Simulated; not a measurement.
Consider the hydrogenolysis of the Si–O bond: `CO[Si](O)(O)O` + H₂ → `O[SiH](O)O` + CH₃OH.

Computed with an electronic-structure code on PBE0-D4/def2-TZVP structures; ΔE is electronic, products minus reactants. CCSD(T)/CBS is the MP2 limit (def2-TZVPP, def2-QZVPP) plus CCSD(T) − MP2 in def2-TZVPP, frozen cores. This one scheme is used for every species. Functionals use def2-TZVPP. B3LYP here is the variant with VWN-RPA as its local correlation; programs differ in this. Each species was taken in one conformer, which may not be the lowest.

```json
{"level": "B3LYP-D4", "ΔE (kJ/mol)": "94.2"}
{"level": "HF/def2-QZVPP", "ΔE (kJ/mol)": "84.8"}
```

Question: What does CCSD(T)/CBS give? (Estimate.)

Answer: Computed: +93.8 kJ/mol. The listed levels differ from it by 0.4, -9.0 kJ/mol.

Largest T1 diagnostic among the species: 0.011.

At CCSD(T), def2-SVP lies −12.1 kJ/mol from the extrapolated value and def2-TZVPP −0.6 kJ/mol. The D4 term adds +12.6 kJ/mol with B3LYP and +7.0 kJ/mol with PBE0; it sums over pairs of atoms, weighted by their polarisabilities, and B3LYP, whose exchange is more repulsive, gets the larger term. In def2-TZVPP, CCSD(T) changes the Hartree–Fock value by +9.3 kJ/mol (the triples alone add +2.7 kJ/mol) and MP2 changes it by +13.7 kJ/mol.

CCSD(T)/CBS has its own doubt, a few kJ/mol and more with outer-core shells, so smaller differences from it don't rank the levels.

Wall times of runs on species here (2 to 12 atoms): CCSD(T)/def2-SVP single point (4 runs), 0.1 to 10 s each; B3LYP-D4/def2-TZVPP single point (4 runs), 0.1 to 5.5 s each; CCSD(T)/def2-TZVPP single point (4 runs), 0.1 s to 6 min each; PBE0-D4/def2-TZVP vibrational analysis (4 runs), 0.15 s to 3.2 min each. They ran on 2 to 4 threads of Arm Neoverse V2 (where recorded). Some hosts were shared with other jobs. The program was a development build.
